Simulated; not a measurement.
Basis sets compared for (Me2Ga-mu-NH2)3 (C₆H₂₄Ga₃N₃). Total charge 0; singlet. Geometry PBE-D4/def2-SVP. The program on 2 threads of AMD EPYC 7R13 on a shared host and a share (18 GiB) of an NVIDIA H100 80GB HBM3; times are rough, and most runs start from earlier orbitals.

Cartesian coordinates in Å:
```
Ga 1.5617 0.3677 1.1911
C 1.9565 2.2539 1.6971
C 2.6636 -1.1649 1.8283
N 1.4317 0.2973 -0.8376
Ga -0.2254 1.0319 -1.7575
C -0.7946 2.7290 -0.8828
C 0.0711 0.8654 -3.7240
N -1.5854 -0.3853 -1.2237
Ga -1.3918 -1.4150 0.5219
C -3.2145 -1.5857 1.3166
C -0.2173 -2.9770 0.1350
N -0.3782 -0.0510 1.6374
H 1.9512 2.3748 2.8006
H 2.9652 2.5572 1.3456
H 1.2233 2.9690 1.2730
H 2.6577 -1.2254 2.9372
H 3.7230 -1.0430 1.5192
H 2.3049 -2.1378 1.4363
H 1.5840 -0.6719 -1.1540
H 2.2396 0.8146 -1.2163
H -1.6722 3.1613 -1.4068
H 0.0131 3.4887 -0.9147
H -1.0752 2.5948 0.1823
H -0.8418 1.1405 -4.2926
H 0.3494 -0.1687 -4.0171
H 0.8838 1.5382 -4.0694
H -1.6390 -1.0813 -1.9822
H -2.5118 0.0666 -1.2283
H -3.1750 -2.0428 2.3274
H -3.8659 -2.2328 0.6927
H -3.7177 -0.6011 1.4170
H 0.6805 -2.7061 -0.4581
H 0.1408 -3.4531 1.0708
H -0.7728 -3.7506 -0.4347
H -0.4044 -0.3842 2.6131
H -0.9181 0.8271 1.6574
```

Single mean-field runs in def2-TZVP are fitted with def2-universal-jkfit.

Binding counts from free atoms (Ga doublet, C triplet, N quartet, H doublet) in the same basis, without a counterpoise term.

```json
{"level": "PBE-D4/def2-SVP", "functions": "342", "energy (Eh)": "-6179.6600", "HOMO (eV)": "-5.72", "LUMO (eV)": "-0.35", "binding per atom (eV)": "3.77", "wall time": "4.9 s"}
{"level": "PBE0-D4/def2-SVP", "functions": "342", "energy (Eh)": "-6179.8585", "HOMO (eV)": "-6.99", "LUMO (eV)": "0.48", "binding per atom (eV)": "3.73", "wall time": "4.4 s"}
```

Question: Estimate the rows for PBE-D4/def2-TZVP, PBE0-D4/def2-TZVP (with forces).

Answer: 
```json
{"level": "PBE-D4/def2-TZVP", "functions": "567", "energy (Eh)": "-6180.8614", "HOMO (eV)": "-5.85", "LUMO (eV)": "-0.85", "binding per atom (eV)": "3.74", "wall time": "6.5 s"}
{"level": "PBE0-D4/def2-TZVP (with forces)", "functions": "567", "energy (Eh)": "-6181.0433", "HOMO (eV)": "-7.07", "LUMO (eV)": "-0.06", "binding per atom (eV)": "3.70", "wall time": "6 s"}
```
